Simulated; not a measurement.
Reactions of CH₇ClGeSi (`[CH3][GeH]([SiH3])[Cl]`).

Calculated with an electronic-structure code (gas phase, PBE0-D4/def2-TZVP geometries, no zero-point term in ΔE). CCSD(T)/CBS is the MP2 limit (def2-TZVPP, def2-QZVPP) plus CCSD(T) − MP2 in def2-TZVPP, frozen cores. This one scheme is used for every species. Functionals use def2-TZVPP. Elements past krypton have def2 core potentials. For Br, Ge, Se, Zr outer-core shells are correlated without core-valence functions, which leaves a few kJ/mol of doubt a bond. Scalar relativity is left out up to krypton. Each species was taken in one conformer, which may not be the lowest.

```tsv
reaction	CCSD(T)/CBS(def2) (kJ/mol)
`[CH3][GeH]([SiH3])[Cl]` + `N[SiH](O)CCl` → `[CH3][GeH]([NH2])[Cl]` + `O[SiH]([SiH3])CCl`	?
`[CH3][GeH]([SiH3])[Cl]` + CH₃OH → `C[O][GeH]([CH3])[SiH3]` + HCl	52
`[CH3][GeH]([SiH3])[Cl]` + `C[CH2][Al]([F])[F]` → `C[CH2][GeH]([SiH3])[Cl]` + `[CH3][Al]([F])[F]`	?
`[CH3][GeH]([SiH3])[Cl]` + `[OH][Zr]([F])([F])[Br]` → `C[O][Zr]([F])([F])[Br]` + `[SiH3][GeH2][Cl]`	82
`[CH3][GeH]([SiH3])[Cl]` → `ClC[SiH2][GeH3]`	144
`[CH3][GeH]([SiH3])[Cl]` + `N=C[SeH]` → `[SiH3]/N=C\[SeH]` + `[CH3][GeH2][Cl]`	-28
```

Q: Fill in the missing values. (Estimate.)

A: The calculation gave: `[CH3][GeH]([SiH3])[Cl]` + `N[SiH](O)CCl` → `[CH3][GeH]([NH2])[Cl]` + `O[SiH]([SiH3])CCl`: +72.6 kJ/mol; `[CH3][GeH]([SiH3])[Cl]` + `C[CH2][Al]([F])[F]` → `C[CH2][GeH]([SiH3])[Cl]` + `[CH3][Al]([F])[F]`: -13.6 kJ/mol.

Largest T1 diagnostic: 0.015, for `[OH][Zr]([F])([F])[Br]`.

Wall-clock times of runs on species here (2 to 15 atoms): PBE0-D4/def2-TZVPP single point (17 runs), 0.2 to 14 s each on 2 to 4 threads; CCSD(T)/def2-TZVPP single point (17 runs), 0.25 s to 4.3 min each on 2 to 4 threads, plus one NVIDIA H100 GPU for 3 of the runs. They ran on various Arm Neoverse and Intel Xeon processors (where recorded). Some hosts and some GPUs were shared with other jobs. The program was a development build.
